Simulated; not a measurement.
Ideal-gas functions of Cl2H2NSi, SMILES `[NH][SiH](Cl)Cl` radical at 500 K and 1 bar, from a frequency run at PBE0-D4/def2-TZVP.

Molar mass 115.01 g/mol, point group Cs (symmetry number 1), electronic degeneracy 2, moments of inertia 102.747, 213.062, 289.029 u Å². Harmonic wavenumbers (cm⁻¹, unscaled): 90, 170, 256, 273, 508, 587, 741, 806, 834, 887, 2307, 3491.

Use S(trans) = R[1.5 ln M + 2.5 ln T − 1.1517]; rotational temperatures θ = 24.2544 K / I; S(rot) = R[ln(√π/σ · √(T³/θAθBθC)) + 1.5]; for each mode x = 1.438777 ν̃/T, S = R[x/(eˣ − 1) − ln(1 − e⁻ˣ)] and H = RT x/(eˣ − 1); 1 cm⁻¹ = 0.0119627 kJ/mol; R = 8.31446 J/(mol·K).

**Question.** By hand: the entropy, in J/(mol·K).

**Answer.** Translation 178.8. Rotation: θ = 0.2361, 0.1138, 0.0839 K, giving 120.1. Vibration, mode by mode: 19.57, 14.34, 11.04, 10.53, 5.86, 4.88, 3.43, 2.96, 2.78, 2.47, 0.08, 0.00, in all 78.0. Electronic 5.8. Sum 382.7 J/(mol·K).

**Question.** By hand: H − E and G − E in kJ/mol, counted from the electronic energy.

**Answer.** Zero-point energy ½ × 10950 × 0.0119627 = 65.5; thermal vibration 20.0; translation, rotation and pV give 4 RT = 16.6. H − E = 102.1 kJ/mol, and G − E = 102.1 − 500 × 382.7/1000 = -89.2 kJ/mol.

Vibration gives 20 % of the entropy, 19.6 J/(mol·K) of it from the mode under 150 cm⁻¹: soft modes count most, and the harmonic formula is weakest for them. The sum counts one conformer and one mirror image; others add a mixing term.

Wall-clock times of runs on this molecule (6 atoms): PBE0-D4/def2-TZVP relaxation, 45 s; PBE0-D4/def2-TZVP vibrational analysis, 1.9 min. They ran on 4 threads (processor not recorded). The program was a development build.
